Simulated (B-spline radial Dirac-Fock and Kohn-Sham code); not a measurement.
## Th⁶³⁺: scattering cross sections and density moments

System: Th⁶³⁺ in the configuration [Ar] 3d9.

Method: relativistic Hartree-Fock (Dirac-Fock) wave functions, averaged over the configuration. Computed with a radial B-spline solver.

```
Sum of ⟨r⟩                          : 2.893 bohr
Sum of ⟨r²⟩                         : 0.4326 bohr²
Sum of ⟨1/r⟩                        : 602.86 per bohr
Langevin diamagnetic susceptibility : -0.343 × 10⁻⁶ cm³/mol
Lamb shielding (α²/3)Σ⟨1/r⟩         : 10700 ppm
```

Coherent scattering is the Thomson cross section weighted by f₀², without anomalous dispersion; incoherent scattering is Klein-Nishina weighted by S. The Lamb formula is the non-relativistic shielding expression. Electron correlation is left out. A dash stands where the photon energy is too low for the impulse approximation behind that column.

```tsv
hν (keV)	coherent (b)	incoherent (b)	incoherent per electron (b)
1	484.6	–	–
2	483.5	–	–
8.0478	461.8	–	–
10	450.0	–	–
30	277.7	–	–
50	156.7	5.487	0.203
100	59.47	8.012	0.297
200	19.10	8.667	0.321
```
